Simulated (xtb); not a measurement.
xtb input (GFN2-xTB):

```bash
xtb mol.xyz --gfn 2 --ohess tight --chrg -1 --uhf 0
```
mol.xyz:
```
3

O      1.01960734    -0.28818269     0.00770045
O     -0.23462080     0.47982529    -0.01571219
H     -0.83473663    -0.25502438    -0.00108593
```

Output:

```
           -------------------------------------------------
          |                Calculation Setup                |
           -------------------------------------------------

           -------------------------------------------------
          |                 G F N 2 - x T B                 |
           -------------------------------------------------

        Reference                      10.1021/acs.jctc.8b01176
      * Hamiltonian:
        H0-scaling (s, p, d)           1.850000    2.230000    2.230000
        zeta-weighting                 0.500000
      * Dispersion:
        s8                             2.700000
        a1                             0.520000
        a2                             5.000000
        s9                             5.000000
      * Repulsion:
        kExp                           1.500000    1.000000
        rExp                           1.000000
      * Coulomb:
        alpha                          2.000000
        third order                    shell-resolved
        anisotropic                    true
        a3                             3.000000
        a5                             4.000000
        cn-shift                       1.200000
        cn-exp                         4.000000
        max-rad                        5.000000

          ...................................................
          :                      SETUP                      :
          :.................................................:
          :  # basis functions                   9          :
          :  # atomic orbitals                   9          :
          :  # shells                            5          :
          :  # electrons                        14          :
          :  max. iterations                   250          :
          :  Hamiltonian                  GFN2-xTB          :
          :  restarted?                      false          :
          :  GBSA solvation                  false          :
          :  PC potential                    false          :
          :  electronic temp.          300.0000000     K    :
          :  accuracy                    1.0000000          :
          :  -> integral cutoff          0.2500000E+02      :
          :  -> integral neglect         0.1000000E-07      :
          :  -> SCF convergence          0.1000000E-05 Eh   :
          :  -> wf. convergence          0.1000000E-03 e    :
          :  Broyden damping             0.4000000          :
          :  net charge                         -1          :
          :  unpaired electrons                  0          :
          ...................................................

 iter      E             dE          RMSdq      gap      omega  full diag
   1     -8.7117943 -0.871179E+01  0.649E+00    6.65       0.0  T
   2     -8.7266476 -0.148534E-01  0.393E+00    6.31       1.0  T
   3     -8.7277819 -0.113427E-02  0.134E+00    6.19       1.0  T
   4     -8.7280148 -0.232895E-03  0.264E-01    6.26       1.0  T
   5     -8.7280599 -0.451231E-04  0.985E-02    6.28       1.0  T
   6     -8.7280693 -0.933859E-05  0.470E-02    6.30       1.2  T
[...]
 q only:       -1.551      -0.142       0.003
   full:       -1.845      -0.237       0.004       4.728
molecular quadrupole (traceless):
                xx          xy          yy          xz          yz          zz
 q only:       -2.017       1.630       0.609      -0.038       0.027       1.408
  q+dip:       -2.797       2.656       0.667      -0.065       0.048       2.130
   full:       -2.132       2.194       0.652      -0.049       0.031       1.480

           -------------------------------------------------
          |                Geometry Summary                 |
Molecule has the following symmetry elements: (sigma)
It seems to be the Cs point group
           -------------------------------------------------

      molecular mass/u    :       33.0067506
   center of mass at/Å    :        0.3652619       0.0842224      -0.0038532
  moments of inertia/u·Å² :        0.8347363E+00   0.1781884E+02   0.1865357E+02
rotational constants/cm⁻¹ :        0.2019516E+02   0.9460569E+00   0.9037214E+00

 * 1 selected distances

     #   Z          #   Z                                           value/Å
     2   8 O        3   1 H                                       0.9626780 (max)

 * 1 distinct bonds (by element types)

   Z      Z             #   av. dist./Å        max./Å        min./Å
   1 H    8 O           1     0.9626780     0.9626780     0.9626780

           -------------------------------------------------
          |               Frequency Printout                |
           -------------------------------------------------
 projected vibrational frequencies (cm⁻¹)
eigval :       -0.00    -0.00    -0.00    -0.00     0.00     0.00
eigval :      999.05  1169.13  3541.78
 reduced masses (amu)
   1:  1.01   2: 14.34   3: 15.90   4: 16.00   5: 15.68   6: 15.86   7: 15.53   8:  2.79
   9:  1.92
 IR intensities (km·mol⁻¹)
   1:110.86   2:  0.37   3: 43.22   4: 35.35   5: 32.97   6: 22.96   7: 17.89   8: 37.53
   9: 21.08
 Raman intensities (Ä⁴*amu⁻¹)
   1:  0.00   2:  0.00   3:  0.00   4:  0.00   5:  0.00   6:  0.00   7:  0.00   8:  0.00
   9:  0.00
 output can be read by thermo (or use thermo option).
 writing <g98.out> molden fake output.
 recommended (thermochemical) frequency scaling factor: 1.0
           -------------------------------------------------
          |             Thermodynamic Functions             |
           -------------------------------------------------

cs  symmetry found (for desy threshold:  0.10E+00) used in thermo

          ...................................................
          :                      SETUP                      :
          :.................................................:
          :  # frequencies                           3      :
          :  # imaginary freq.                       0      :
          :  linear?                             false      :
          :  only rotor calc.                    false      :
          :  symmetry                               cs      :
          :  rotational number                       1      :
          :  scaling factor                  1.0000000      :
          :  rotor cutoff                   50.0000000 cm⁻¹ :
          :  imag. cutoff                  -20.0000000 cm⁻¹ :
          :.................................................:

    mode    ω/cm⁻¹     T·S(HO)/kcal·mol⁻¹    T·S(FR)/kcal·mol⁻¹   T·S(vib)
   ------------------------------------------------------------------------
   ------------------------------------------------------------------------

   temp. (K)  partition function   enthalpy   heat capacity  entropy
                                   cal/mol     cal/K/mol   cal/K/mol   J/K/mol
 298.15  VIB   1.01                   35.101      0.604      0.141
         ROT  0.127E+04              888.752      2.981     17.187
         INT  0.129E+04              923.854      3.585     17.328
         TR   0.183E+27             1481.254      4.968     36.397
         TOT                        2405.1075     8.5533    53.7255   224.7874

       T/K    H(0)-H(T)+PV         H(T)/Eh          T*S/Eh         G(T)/Eh
   ------------------------------------------------------------------------
    298.15    0.383278E-02    0.168410E-01    0.255267E-01   -0.868567E-02
   ------------------------------------------------------------------------

         :::::::::::::::::::::::::::::::::::::::::::::::::::::
         ::                  THERMODYNAMIC                  ::
         :::::::::::::::::::::::::::::::::::::::::::::::::::::
         :: total free energy          -8.717997945178 Eh   ::
         ::.................................................::
         :: total energy               -8.709312277571 Eh   ::
         :: zero point energy           0.013008256499 Eh   ::
Note: The following floating-point exceptions are signalling: IEEE_DENORMAL
normal termination of xtb
         :: G(RRHO) w/o ZPVE           -0.021693924107 Eh   ::
         :: G(RRHO) contrib.           -0.008685667607 Eh   ::
         :::::::::::::::::::::::::::::::::::::::::::::::::::::

optimized geometry written to: xtbopt.xyz

           -------------------------------------------------
          | TOTAL ENERGY               -8.709312277571 Eh   |
          | TOTAL ENTHALPY             -8.692471238238 Eh   |
          | TOTAL FREE ENERGY          -8.717997945178 Eh   |
          | GRADIENT NORM               0.000139357521 Eh/α |
          | HOMO-LUMO GAP               6.534045400179 eV   |
           -------------------------------------------------

------------------------------------------------------------------------
------------------------------------------------------------------------
 total:
 SCF:
 ANC optimizer:
 analytical hessian:
```
